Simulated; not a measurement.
Values are calculated unless marked as measured or tabulated.
Q: Coulomb parameter of the 5f shell of neutral neptunium in the model configuration [Rn] 5f2.5 6d1 7s2 7p1.5, as a second difference U = [E(n + 0.5) + E(n - 0.5) - 2 E(n)] / (0.5)^2 with all orbitals relaxed. "Bare": the charge of the atom changes with n. "Screened": the 7p shell takes up the change at fixed total charge, which measures U(5f,5f) + U(7p,7p) - 2 U(5f,7p). Code: a radial shooting solver on a logarithmic mesh with Libxc functionals. Model: scalar-relativistic Kohn-Sham, PBEsol, spin-unpolarised, spherical densities, finite nucleus; Fermi nuclear charge, rms radius 5.7436 fm. Estimate both.

A: U(bare) = 11.094 eV, U(screened by 7p) = 5.553 eV, against the Slater integral F0(5f,5f) = 19.306 eV with frozen orbitals. The step up makes a negative ion, whose loosely bound charge lowers the bare value.

Cost: 5 timed runs behind this needed 0.17 to 0.19 s of wall time each (median 0.17 s), on one thread (processor not recorded).
